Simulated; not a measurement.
All-electron atom: Rf12+ in [Rn] 5f6.

Calculated with a radial shooting solver on a logarithmic mesh with Libxc functionals: Dirac Kohn-Sham, PBE, spin-unpolarised, spherical densities, finite nucleus; open shells fill j = l - 1/2 first; Fermi nuclear charge, rms radius 5.95 fm (estimated from 0.836 A^(1/3) + 0.57 fm).

Energy parts (hartree):
part                        energy
total                  -38669.3564
kinetic                 51321.7397
electron-nucleus      -102714.4818
Hartree                 13318.8536
exchange-correlation     -595.4679

Orbitals (lengths in bohr, moments of r in powers of bohr; r(max) is where P^2 peaks):
| orbital | occ. | eigenvalue (hartree) | <r> | r(max) |
|---|---|---|---|---|
| 1s1/2 | 2 | -5782.796 | 0.01125 | 0.006357 |
| 2s1/2 | 2 | -1141.640 | 0.04626 | 0.03978 |
| 2p1/2 | 2 | -1108.187 | 0.03662 | 0.02713 |
| 2p3/2 | 4 | -843.9442 | 0.04864 | 0.03777 |
| 3s1/2 | 2 | -305.7022 | 0.1214 | 0.1133 |
| 3p1/2 | 2 | -289.8349 | 0.1130 | 0.1039 |
| 3p3/2 | 4 | -227.0356 | 0.1344 | 0.1247 |
| 3d3/2 | 4 | -202.1533 | 0.1151 | 0.09489 |
| 3d5/2 | 6 | -190.4911 | 0.1211 | 0.1002 |
| 4s1/2 | 2 | -89.72217 | 0.2611 | 0.2509 |
| 4p1/2 | 2 | -82.19623 | 0.2574 | 0.2456 |
| 4p3/2 | 4 | -64.81834 | 0.2974 | 0.2844 |
| 4d3/2 | 4 | -53.00734 | 0.2900 | 0.2706 |
| 4d5/2 | 6 | -49.99790 | 0.3012 | 0.2811 |
| 4f5/2 | 6 | -34.46282 | 0.2819 | 0.2326 |
| 4f7/2 | 8 | -33.60551 | 0.2872 | 0.2370 |
| 5s1/2 | 2 | -27.79409 | 0.5225 | 0.5052 |
| 5p1/2 | 2 | -24.57297 | 0.5344 | 0.5128 |
| 5p3/2 | 4 | -19.79604 | 0.6121 | 0.5866 |
| 5d3/2 | 4 | -15.02794 | 0.6527 | 0.6123 |
| 5d5/2 | 6 | -14.29749 | 0.6761 | 0.6337 |
| 5f5/2 | 6 | -8.71578 | 0.7850 | 0.6958 |
| 5f7/2 | 0 | -8.56400 | 0.7979 | 0.7071 |
| 6s1/2 | 2 | -10.22458 | 1.028 | 0.9917 |
| 6p1/2 | 2 | -9.02512 | 1.085 | 1.040 |
| 6p3/2 | 4 | -7.79833 | 1.230 | 1.184 |
| 6d3/2 | 0 | -6.13601 | 1.392 | 1.327 |
| 6d5/2 | 0 | -5.96275 | 1.432 | 1.368 |
| 7s1/2 | 0 | -5.18380 | 1.846 | 1.848 |

The highest occupied level is 6p3/2 at -212.20 eV. The configuration is held as typed, so some empty levels lie below it. The electron density at the nucleus is 1.719e+07 e/bohr^3. The density falls to 0.001 e/bohr^3 at r = 2.45 bohr. Summed over all electrons, <r^2> = 27.24 bohr^2, which gives a Langevin (diamagnetic) susceptibility term of -21.6 x 10^-6 cm^3/mol. For comparison, the ionisation energy in NIST's Atomic Spectra Database is 244 eV (theoretical). In exact Kohn-Sham theory the highest level is minus the ionisation energy, but local and semilocal functionals leave it too shallow, through self-interaction and a potential that decays too fast; potentials with the right tail come closer.

Beside tabulated values, note that spin-unpolarised runs miss the spin-polarisation part of the exchange energy of open shells.

Timing: the run behind this took 0.17 s (wall time) on one thread (processor not recorded).
